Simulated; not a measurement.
Species: Hs I. Configuration: [Rn] 5f14 6d6 7s2.

Calculated with a radial shooting solver on a logarithmic mesh with Libxc functionals: scalar-relativistic Kohn-Sham, r2SCAN, spin-polarised, spherical densities, finite nucleus; open shells are filled with parallel spins first (spin-orbit coupling, left out, can overturn this in heavy ions); meta-GGA in the generalised Kohn-Sham scheme; Fermi nuclear charge, rms radius 5.97 fm (estimated from 0.836 A^(1/3) + 0.57 fm).

Energy parts (hartree):
part                        energy
total                  -42530.6202
kinetic                 54628.5180
electron-nucleus      -111861.9665
Hartree                 15339.0079
exchange-correlation     -636.1796

Orbitals (lengths in bohr, moments of r in powers of bohr; <r^-3> diverges for s and p1/2):
orbital,occ.,eigenvalue (hartree),<1/r>,<r^-3>,<r^4>,<r>
1s up,1,-6405.442,170.6,-,7.846e-08,0.01051
1s down,1,-6405.442,170.6,-,7.846e-08,0.01051
2s up,1,-1282.390,40.33,-,9.792e-06,0.04407
2s down,1,-1282.384,40.33,-,9.792e-06,0.04407
2p up,3,-987.9332,29.85,97510,0.00001108,0.04358
2p down,3,-987.9281,29.85,97510,0.00001108,0.04358
3s up,1,-340.6507,14.51,-,0.0003462,0.1146
3s down,1,-340.6501,14.51,-,0.0003462,0.1146
3p up,3,-261.4469,11.66,25300,0.0004874,0.1231
3p down,3,-261.4462,11.66,25300,0.0004874,0.1231
3d up,5,-209.3896,10.55,2336,0.0003900,0.1133
3d down,5,-209.3865,10.55,2336,0.0003900,0.1133
4s up,1,-95.40996,6.351,-,0.006515,0.2448
4s down,1,-95.40650,6.350,-,0.006515,0.2448
4p up,3,-69.68608,5.277,7230,0.01015,0.2716
4p down,3,-69.68378,5.277,7229,0.01014,0.2716
4d up,5,-49.76517,4.731,626.9,0.01239,0.2806
4d down,5,-49.76182,4.731,626.8,0.01239,0.2806
4f up,7,-30.73096,4.375,146.3,0.01165,0.2680
4f down,7,-30.72738,4.375,146.3,0.01165,0.2679
5s up,1,-23.68031,2.971,-,0.09917,0.4891
5s down,1,-23.66900,2.971,-,0.09925,0.4892
5p up,3,-15.28681,2.469,1971,0.1755,0.5609
5p down,3,-15.27786,2.468,1969,0.1757,0.5610
5d up,5,-8.16253,2.101,149.2,0.3129,0.6371
5d down,5,-8.15542,2.101,149.1,0.3121,0.6371
5f up,7,-1.60685,1.626,23.33,1.041,0.8034
5f down,7,-1.59023,1.633,23.52,0.9915,0.7982
6s up,1,-3.91667,1.311,-,2.019,1.033
6s down,1,-3.88127,1.323,-,1.942,1.025
6p up,3,-1.80832,0.9998,343.7,5.452,1.305
6p down,3,-1.72494,1.016,358.8,5.162,1.287
6d up,5,-0.23551,0.6348,12.46,44.49,2.037
6d down,1,-0.12982,0.6114,11.79,70.31,2.168
7s up,1,-0.32365,0.4715,-,105.2,2.699
7s down,1,-0.24748,0.4316,-,151.1,2.919

The highest occupied level is 6d down at -3.533 eV. For comparison, the ionisation energy in NIST's Atomic Spectra Database is 7.6 eV (semi-empirical). In exact Kohn-Sham theory the highest level is minus the ionisation energy, but local and semilocal functionals leave it too shallow, through self-interaction and a potential that decays too fast; potentials with the right tail come closer.

Timing: the calculation behind this took 0.44 s (wall time) on one thread (processor not recorded).
